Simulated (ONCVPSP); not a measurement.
## Plane-wave convergence, ONCV potential for americium

americium (Am), optimised norm-conserving Vanderbilt (ONCV), made with ONCVPSP 4.0.1 (PBEsol, scalar-relativistic). Core [Xe] 4f14 5d10, reference 5f7 6s2 6p6 6d0.5 7s1.5. Waves: 6s+7s: rc 2.35 bohr, ncon 5, nbas 9, qcut 5.5 1/bohr, 2 projectors; 6p: rc 2.00 bohr, ncon 4, nbas 8, qcut 3.9 1/bohr, 2 projectors, debl 2.8 Ha; 6d: rc 4.00 bohr, ncon 4, nbas 9, qcut 4.4 1/bohr, 3 projectors, debl 3.9 Ha; 5f: rc 1.65 bohr, ncon 4, nbas 9, qcut 11.2 1/bohr, local. Local part: the f channel. Core correction: Teter function fitted to the true core (icmod 2), fcfact 0.7.

For each optimised wave give the share of its norm inside rc, the residual kinetic energy above qcut (Ha) and the cutoffs (Ha) for errors of 10, 1, 0.1 and 0.01 mHa per electron.

```tsv
wave	norm inside rc	residual KE	10 mHa	1 mHa	0.1 mHa	0.01 mHa
6s	0.970	1.6e-05	8.8	11.4	13.5	19.2
7s	0.078	8.5e-06	6.5	10.3	12.8	15.0
6p	0.707	3.7e-03	4.1	27.1	50.2	64.7
p projector 2	0.101	1.0e-02	7.5	20.3	56.2	66.2
6d	0.633	1.5e-09	3.3	4.8	6.0	7.0
d projector 2	0.205	1.2e-05	7.8	8.6	9.3	10.1
d projector 3	0.134	1.4e-02	10.1	14.7	21.1	33.9
5f	0.748	1.7e-06	38.5	46.0	51.8	56.8
```

The occupied waves need 46 Ha and 52 Ha for 1 and 0.1 mHa. Note: ghosts flagged at negative energy: s at -161.3 eV; GHOST(+) flagged for d at 9.2 eV, p at 25.5 eV, d at 209.4 eV. A true bound ghost makes a file unfit for plane-wave use. 3 of 4 tests not solved or not reliable.

The ONCVPSP run behind this took 9.2 s (wall time) on one thread (processor not recorded).
